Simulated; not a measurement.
# Ligand exchange: CH4SZn + GeH2(CH3)(SH) → CH4S2Zn + GeH3(CH3)

Species: CH4SZn `C[S][ZnH]`, singlet; GeH2(CH3)(SH), singlet; CH4S2Zn `C[S][Zn][SH]`, singlet; GeH3(CH3) (methyl germane), singlet. The partners trade H for SH: Zn–H and Ge–SH bonds give way to Zn–SH and Ge–H.

Shapes, held fixed at every level: PBE0-D4/def2-TZVP. Flexible molecules stand in one conformer, not always the lowest. Programs: an electronic-structure code. The zero-point and thermal change to 298 K, harmonic and unscaled (PBE0-D4/def2-TZVP), is +2.7 kJ/mol.

Question: Estimate ΔH(298 K) of this reaction.

Answer: wB97X-V/def2-TZVPP gives ΔH(298 K) = -42.7 kJ/mol; the levels span -52.1 to -40.8. The median of the levels is -43.3. No measured value is set beside it here. Relativity is left out for Ge, Zn. Core time is wall time times threads, on shared x86 and Arm servers, and rough.

```tsv
level	kind	ΔH(298 K) (kJ/mol)	core time (sum over the molecules)
HF/def2-SVP	Hartree–Fock	-52.1	–
HF/def2-TZVPP	Hartree–Fock	-49.6	–
PBE-D4/def2-TZVPP	GGA	-40.8	23 s
r2SCAN-D4/def2-TZVPP	meta-GGA	-43.9	45 s
B3LYP-D4/def2-TZVPP	global hybrid	-41.6	42 s
BHLYP-D4/def2-TZVPP	global hybrid	-44.1	28 s
PBE0-D4/def2-TZVPP	global hybrid	-42.7	29 s
wB97X-V/def2-TZVPP	range-separated hybrid	-42.7	70 s
```

Time and hardware: 36 timed runs behind this (inputs of 7 to 9 atoms) took 1 to 95 s of wall time each (median 3.8 s), on 2 to 4 threads of AMD EPYC 7R13 or Arm Neoverse V2 (where recorded), plus one NVIDIA H100 GPU for one of the runs. Some hosts and some GPUs were shared with other jobs. The program was a development build.
